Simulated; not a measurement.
H$_{7}$Si$_{3}$, charge +1, singlet, at a GFN2-xTB geometry (a state made from the parent by changing its charge); MP2/6-31G**.

The program was given this input:
Input:
```yaml
crystal:
  periodic: [false, false, false]
  atoms:
    - {symbol: Si, position_ang: [1.99021143, 0.48810223, -0.27569413]}
    - {symbol: Si, position_ang: [0.02973324, -0.83196335, -0.18771791]}
    - {symbol: Si, position_ang: [-1.95702212, 0.31208490, 0.45284327]}
    - {symbol: H, position_ang: [3.42755488, 0.24164392, -0.08415758]}
    - {symbol: H, position_ang: [2.00307832, 1.91755025, -0.60949375]}
    - {symbol: H, position_ang: [0.09035199, -1.37894484, -1.55796462]}
    - {symbol: H, position_ang: [0.50634798, -1.92392707, 0.68489403]}
    - {symbol: H, position_ang: [-3.04730110, -0.65603819, 0.44410341]}
    - {symbol: H, position_ang: [-2.15722693, 1.38834973, -0.51630882]}
    - {symbol: H, position_ang: [-1.70372071, 0.85623309, 1.78689012]}
basis:
  gaussian:
    orbitals: 6-31G__.json
total_charge: 1
magnetization: {spin_polarized: false}
correlation: {method: mp2}
```
The basis file holds 6-31G** in the JSON format of the Basis Set Exchange.

It wrote (shortened):

```
Functional definition: HF
859 factors; integrals over basis functions are off by at most 1.7e-3 eV
mean field evaluation 1: about -23686.6363 eV, gradient 1.6e1 eV
mean field evaluation 2: about -23686.6764 eV, gradient 1.6e1 eV
mean field evaluation 4: about -23688.1145 eV, gradient 1.3e0 eV
mean field evaluation 8: about -23688.1275 eV, gradient 8.6e-4 eV
mean field -23688.12753768 eV, -870.5226306201 hartree, gradient 2.1e-6 eV, S^2 0.000000; 0 other end points of the search recorded, 0 dependent functions left out
15 core orbitals not correlated
reference -23688.12753768 eV, -870.5226306201 hartree; 9, 9 occupied and 68, 68 virtual orbitals, 859 factors
second order -7.15677998 eV of doubles, -0.00000000 eV of singles
Total energy: -23695.28431766 eV, -870.7856374334 hartree
```
